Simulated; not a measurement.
Starting geometry of a relaxation: [GaHF3]−, start shape: square planar, trans F/F, F/H.

```xyz
5

Ga     0.0537     0.0000     0.0000
H      1.6332     0.0000     0.0000
F      0.0537     1.8480     0.0000
F     -1.7943     0.0000     0.0000
F      0.0537    -1.8480     0.0000
```
Charge -1, spin multiplicity 1.

Question: Where does a relaxation with PBE/def2-TZVPD, restricted take it?

Answer: After 5 energy evaluations the energy has fallen by 3.37 kJ/mol and the intended bonds are there, in a shape that is square planar, trans F/F, F/H. The end point (C2v): first-order saddle, 232i cm⁻¹. The lowest imaginary mode moves mainly H2. The symmetry of the start probably held the run here.
Pushed off the saddle, the structure relaxes by a further 129.4 kJ/mol and now the bonds are those of the previous point, in a shape that is tetrahedral (now against before: F–Ga 1.83 against 1.83/1.89 Å; sorted bond angles differing by up to 72°). The end point (C3v): minimum.

Final geometry:
Bonds (Å): Ga1–H2 1.590, Ga1–F3 1.834, Ga1–F4 1.834, Ga1–F5 1.834; angles (°): H2–Ga1–F3 112.4, H2–Ga1–F4 112.4, H2–Ga1–F5 112.4, F3–Ga1–F4 106.4, F3–Ga1–F5 106.4, F4–Ga1–F5 106.4.

Bonds are judged by distance (1.2 times the sum of covalent radii, 1.32 for bridging hydrogen, 1.5 where pieces are held stiffly; atoms across a flat four-ring of two O, N, S or halogen bridges, and doubly bridged s-block atoms, are not joined).
